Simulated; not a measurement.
Values are calculated unless marked as measured or tabulated.
Species: Np. Configuration: [Rn] 5f4 6d0.5 7s2 7p0.5 (fractional occupations, a model configuration). Level of theory: scalar-relativistic Kohn-Sham, PBE, spin-polarised, spherical densities, finite nucleus; open shells are filled with parallel spins first (spin-orbit coupling, left out, can overturn this in heavy ions); Fermi nuclear charge, rms radius 5.7436 fm (a radial shooting solver on a logarithmic mesh with Libxc functionals).

X-ray form factor f0, the Fourier transform of the density (f0(0) = 93):

sin(theta)/lambda (1/angstrom),f0 (electrons)
0.05,91.142
0.1,87.091
0.15,82.560
0.2,78.030
0.25,73.618
0.3,69.438
0.4,62.069
0.5,55.962
0.6,50.776
0.8,42.335
1,35.885
1.25,29.675
1.5,24.730
2,17.901

Cost: the calculation behind this needed 0.47 s of wall time on one thread (processor not recorded).
